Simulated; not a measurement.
Isolated molecules relaxed with PBE0-D4/def2-TZVP; ΔE leaves out vibrations. CCSD(T)/CBS adds triple-zeta CCSD(T) − MP2 to the extrapolated MP2 energy (def2 sets, frozen cores). This one scheme is used for every species. Functionals use def2-TZVPP. B3LYP here is the variant with VWN-RPA as its local correlation; programs differ in this. Each species was taken in one conformer, which may not be the lowest.

`BN(C)[SiH2]F` + `C[SiH2]O` → `C[SiH2]O[SiH2]F` + `BNC`  (ligand exchange at the Si–N bond)

`BN(C)[SiH2]F`:

```xyz
12

B     0.127    0.841    1.400
N     0.104    0.132    0.193
C     1.330   -0.201   -0.530
Si   -1.391   -0.380   -0.518
F    -1.442   -1.979   -0.554
H    -0.905    1.072    1.958
H     1.177    1.206    1.847
H     2.187    0.237   -0.018
H     1.473   -1.284   -0.582
H     1.300    0.186   -1.553
H    -2.521    0.113    0.290
H    -1.440    0.056   -1.933
```

`C[SiH2]O`:

Z-matrix (Å, degrees):
```
C
Si 1 1.863
H 1 1.093 2 111.0
H 1 1.094 2 110.2 3 119.8
H 1 1.093 2 111.5 3 -120.7
O 2 1.652 1 112.6 3 57.7
H 2 1.492 1 108.9 3 -179.5
H 2 1.483 1 110.6 3 -59.4
H 6 0.957 2 117.7 1 68.6
```

`C[SiH2]O[SiH2]F`:

```xyz
12

C     1.510   -0.011   -1.210
Si   -0.339   -0.143   -1.118
O    -0.885    0.458    0.317
Si   -1.065    0.206    1.901
F     0.357   -0.115    2.555
H     1.832    1.030   -1.128
H     1.981   -0.579   -0.404
H     1.873   -0.406   -2.163
H    -0.770   -1.563   -1.235
H    -0.989    0.650   -2.192
H    -1.576    1.442    2.527
H    -1.928   -0.969    2.152
```

`BNC`:

```xyz
9

B    -0.291    0.314    1.342
N    -0.525   -0.006    0.017
C     0.466   -0.231   -1.010
H     0.841    0.426    1.720
H    -1.227    0.469    2.072
H    -1.476   -0.102   -0.305
H     1.458   -0.110   -0.577
H     0.393   -1.241   -1.425
H     0.360    0.482   -1.833
```

```json
{"level": "B3LYP-D4", "ΔE (kJ/mol)": "-84.3"}
{"level": "PBE", "ΔE (kJ/mol)": "-77.1"}
{"level": "CCSD(T)/def2-TZVPP", "ΔE (kJ/mol)": "-79.0"}
{"level": "MP2/CBS(def2)", "ΔE (kJ/mol)": "-77.4"}
```

Problem. What does CCSD(T)/CBS give? (Best estimate.)

Solution. The calculation gave: -79.1 kJ/mol. The listed levels differ from it by -5.2, 2.0, 0.1, 1.7 kJ/mol.

Largest T1 diagnostic among the species: 0.012.

In def2-TZVPP, CCSD(T) changes the Hartree–Fock value by +17.0 kJ/mol (the triples alone add +2.8 kJ/mol) and MP2 changes it by +18.7 kJ/mol.

CCSD(T)/CBS has its own doubt, a few kJ/mol and more with outer-core shells, so smaller differences from it don't rank the levels.

Wall-clock times of runs on species here (9 to 12 atoms): PBE0-D4/def2-TZVPP single point (4 runs), 0.85 to 6 s each; B3LYP-D4/def2-TZVPP single point (4 runs), 1.1 to 9 s each; PBE0-D4/def2-TZVP relaxation (4 runs), 4.7 s to 4 min each; CCSD(T)/def2-TZVPP single point (4 runs), 10 s to 6.1 min each; PBE0-D4/def2-TZVP vibrational analysis (3 runs), 28 s to 4.7 min each. They ran on 2 to 4 threads of various Arm Neoverse processors (where recorded). Some hosts were shared with other jobs. The program was a development build.
